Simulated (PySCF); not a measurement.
Dipole moment of molecules with a metal or metalloid centre, at PBE and at B3LYP.

Values in D, from PySCF. Where two bases are given, the first is that of PBE. B3LYP is a level with its own limits.

```json
[
 {"system": "N[SiH2]/C=[CH]/[Al]([OH])[OH] singlet", "basis": "def2-TZVP", "PBE": "2.03", "B3LYP": "2.11", "PBE − B3LYP": "-0.09"},
 {"system": "Si(H)(I)2(OH) singlet", "basis": "def2-TZVP", "PBE": "0.98", "B3LYP": "0.93", "PBE − B3LYP": "0.05"},
 {"system": "Cd(F)(I) singlet", "basis": "def2-TZVP", "PBE": "1.46", "B3LYP": "1.55", "PBE − B3LYP": "-0.10"},
 {"system": "Si(Cl)(F)2(tBu) singlet", "basis": "def2-SVP", "PBE": "2.36", "B3LYP": "2.48", "PBE − B3LYP": "-0.12"},
 {"system": "Te(H)(Cl) singlet", "basis": "def2-TZVP", "PBE": "1.94", "B3LYP": "2.08", "PBE − B3LYP": "-0.14"},
 {"system": "Mg(tBu)(SeH) singlet", "basis": "def2-TZVP", "PBE": "3.83", "B3LYP": "4.12", "PBE − B3LYP": "-0.29"},
 {"system": "Ga(F)2(iPr) singlet", "basis": "def2-TZVP", "PBE": "3.77", "B3LYP": "3.90", "PBE − B3LYP": "-0.13"},
 {"system": "Te(H)(SiH3) singlet", "basis": "def2-TZVP", "PBE": "0.48", "B3LYP": "0.54", "PBE − B3LYP": "-0.06"},
 {"system": "Si(F)2(I)(OH) singlet", "basis": "def2-TZVP", "PBE": "1.30", "B3LYP": "1.31", "PBE − B3LYP": "-0.01"},
 {"system": "Cl[SiH2][SiH2][Si](Cl)(Cl)Cl singlet", "basis": "def2-TZVP", "PBE": "2.10", "B3LYP": "2.28", "PBE − B3LYP": "-0.18"},
 {"system": "C[SiH2]N(C)B(C)C singlet", "basis": "def2-SVP", "PBE": "1.58", "B3LYP": "1.52", "PBE − B3LYP": "0.06"},
 {"system": "Si(H)(OMe)(NH2)2 singlet", "basis": "def2-TZVP", "PBE": "1.07", "B3LYP": "1.00", "PBE − B3LYP": "0.07"},
 {"system": "N[SiH2]N[SiH2]F singlet", "basis": "def2-TZVP", "PBE": "2.00", "B3LYP": "1.96", "PBE − B3LYP": "0.04"},
 {"system": "N[SiH2][S][GeH3] singlet", "basis": "def2-TZVP", "PBE": "2.24", "B3LYP": "2.21", "PBE − B3LYP": "0.02"},
 {"system": "Be(F)(Br) singlet", "basis": "def2-TZVP", "PBE": "0.41", "B3LYP": "0.40", "PBE − B3LYP": "0.01"},
 {"system": "c1c[se]c(-c2nccs2)c1 singlet", "basis": "def2-TZVP", "PBE": "1.09", "B3LYP": "1.21", "PBE − B3LYP": "-0.12"},
 {"system": "[SiH3]C[SiH2][GeH3] singlet", "basis": "def2-TZVP", "PBE": "1.21", "B3LYP": "1.26", "PBE − B3LYP": "-0.04"},
 {"system": "CCC[SiH2]C(=O)OC singlet", "basis": "def2-SVP", "PBE": "1.06", "B3LYP": "1.17", "PBE − B3LYP": "-0.10"},
 {"system": "C[SiH2][SiH2][SeH] singlet", "basis": "def2-TZVP", "PBE": "1.53", "B3LYP": "1.59", "PBE − B3LYP": "-0.06"},
 {"system": "CC/C=C\\B(O)O singlet", "basis": "def2-TZVP", "PBE": "0.82", "B3LYP": "0.87", "PBE − B3LYP": "-0.06"},
 {"system": "[SiH3]C[Si](Cl)(Cl)Cl singlet", "basis": "def2-TZVP", "PBE": "1.60", "B3LYP": "1.66", "PBE − B3LYP": "-0.06"},
 {"system": "FCC[Si](F)(F)F singlet", "basis": "def2-TZVP", "PBE": "3.26", "B3LYP": "3.43", "PBE − B3LYP": "-0.17"},
 {"system": "COC[SiH2]N singlet", "basis": "def2-TZVP", "PBE": "0.75", "B3LYP": "0.70", "PBE − B3LYP": "0.05"},
 {"system": "CC(=O)C[SiH2]C(C)=O singlet", "basis": "def2-SVP", "PBE": "2.55", "B3LYP": "2.67", "PBE − B3LYP": "-0.12"}
]
```

The mean difference from B3LYP is -0.06 D (median -0.06) and the mean absolute one 0.09 D (median 0.07); PBE lies above in 7 and below in 17 of 24 cases. It is closest for Be(F)(Br) singlet (0.01), Si(F)2(I)(OH) singlet (-0.01), N[SiH2][S][GeH3] singlet (0.02) and furthest off for Mg(tBu)(SeH) singlet (-0.29), Cl[SiH2][SiH2][Si](Cl)(Cl)Cl singlet (-0.18), FCC[Si](F)(F)F singlet (-0.17).
